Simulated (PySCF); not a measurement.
Input of an EPR job (settings, then geometry in Å):

```
{"job": {"kind": "epr", "basis": "pcH-1"}, "charge": 0, "multiplicity": 2}
B      0.121468     2.453675     0.338563
Ge     0.193466     0.708134    -0.475869
Si     1.871627    -0.962881    -0.269619
Ge    -1.884466    -0.274296     0.258169
H      0.342990     2.932220     1.371025
H     -0.072518     0.753624    -1.985562
H      1.484686    -2.192471    -0.962615
H      3.128619    -0.471080    -0.838035
H      2.096067    -1.271672     1.145117
H     -3.147726     0.511169     0.017568
H     -1.945779    -0.571440     1.736092
H     -2.187236    -1.615666    -0.360859
```

Theory: UKS B3LYP, def2-TZVP with uncontracted s and p shells and three added tight s functions on Ge, pcH-1 on B H Si, non-relativistic, mean-field spin-orbit, GIAO (PySCF 2.14.0). The structure is a single GFN2-xTB conformer in the gas phase; no vibrational or solvent corrections. Scalar relativity, which matters for contact couplings of copper and heavier atoms, is left out. Couplings are sensitive to structure, and on GFN2-xTB geometries they can be far from those on DFT ones.

Output of the driver script. The program numbers atoms from 0.

```
UKS, coarse grid
  cycle   1  E = -4473.09004050  |g| = 1.84e+00
  cycle   2  E = -4473.05079511  |g| = 1.13e+00
  cycle   3  E = -4473.16300763  |g| = 4.95e-01
  cycle   4  E = -4473.19862086  |g| = 4.14e-02
  cycle   5  E = -4473.19940442  |g| = 1.39e-02
  cycle   6  E = -4473.19954712  |g| = 2.94e-03
  cycle   7  E = -4473.19954910  |g| = 1.12e-03
  cycle   8  E = -4473.19955006  |g| = 6.00e-04
UKS, final grid
  cycle   1  E = -4473.19958743  |g| = 5.00e-04
  cycle   2  E = -4473.19958746  |g| = 6.27e-04
  cycle   3  E = -4473.19958755  |g| = 6.84e-05
  cycle   4  E = -4473.19958757  |g| = 4.61e-05
  cycle   5  E = -4473.19958759  |g| = 3.09e-05
  cycle   6  E = -4473.19958760  |g| = 1.39e-05
  cycle   7  E = -4473.19958760  |g| = 4.51e-06
E = -4473.19958760 Eh   <S^2> = 0.7530 (exact 0.7500)
g shifts (ppm)      1          2          3
  rmc          -100       -100       -100
  gc              2          9         23
  oz_so       -3965       -655        615
  total       -4062       -746        538
hyperfine (MHz)  atom isotope    a_iso     a_fc   dipolar eigenvalues
    0   11B     277.83     277.94    -43.86    -42.60     86.47
    1  73Ge      -7.75      -7.65     -3.75      1.13      2.62
    2  29Si     -68.08     -68.17    -14.75      7.04      7.72
    3  73Ge       0.93       0.94     -0.29     -0.16      0.45
    4    1H      -1.32      -1.31    -20.99      0.60     20.39
    5    1H      43.53      43.54     -2.83     -2.01      4.85
    6    1H      14.08      14.08     -1.37     -0.27      1.64
    7    1H      -1.72      -1.72     -1.36     -0.51      1.88
    8    1H      -1.59      -1.59     -1.48     -0.56      2.04
    9    1H       0.41       0.41     -1.31     -1.13      2.43
   10    1H      -0.69      -0.69     -1.14     -0.88      2.02
   11    1H      -2.05      -2.05     -0.79     -0.48      1.26
```

|g| in the SCF lines is the orbital gradient. In the g block, columns 1 to 3 are the principal axes in rising order; rmc is the relativistic mass correction, gc the gauge correction and oz_so the orbital-Zeeman/spin–orbit term. a_fc is the Fermi-contact part of a_iso, the rest being spin–orbit.

Task: Is the state sound, as far as the log shows?

Result: The SCF converged after 15 cycles in all, 8 of them on the coarse grid; no stability test was run. ⟨S²⟩ = 0.7530 against the exact 0.7500, so spin contamination is small.

Task: What are the principal g values and g_iso?

Result: Adding the total shifts to 2.002319 gives 1.99826, 2.00157, 2.00286; their mean shift is -1424 ppm, so g_iso = 2.00090.

Task: Which couplings shape the isotropic spectrum at natural abundance (0.05 mT or more)? Keep the log's numbering.

Result: atom 0 (11B, I = 3/2): 277.8 MHz = 9.92 mT in magnitude, a 1:1:1:1 quartet; atom 5 (1H, I = 1/2): 43.5 MHz = 1.55 mT in magnitude, a 1:1 doublet; atoms 6, 7, 8 (1H, I = 1/2): mean 3.6 MHz = 0.13 mT in magnitude, a 1:3:3:1 quartet. Together 32 lines to first order. Nuclei that the bonding pattern makes equivalent are averaged, as if the motion that swaps them (rotation, inversion, ring flip) were fast. The three 1H nuclei of mean +3.6 MHz run from -1.7 to 14.1 MHz in the frozen geometry. Main isotope only: 11B (natural samples also hold 20 % 10B, magnetic too, which adds its own pattern).

Task: How large is the spin–orbit part of a_iso for atom 0 (11B)?

Result: a_iso − a_fc = 277.83 − (277.94) = -0.11 MHz.

The species is `[BH][Ge@@H]([SiH3])[GeH3]` [radical]. The run used 306 basis functions and 12 iterations of the response equations.
Labels such as C1 count atoms from 1, the log's own numbers from 0.

The PySCF run behind this (12 atoms in its input) took 5.6 min (wall time) on one thread of Arm Neoverse V2, with a peak memory of 1.6 GiB. The host was shared with other jobs, which can slow a run.
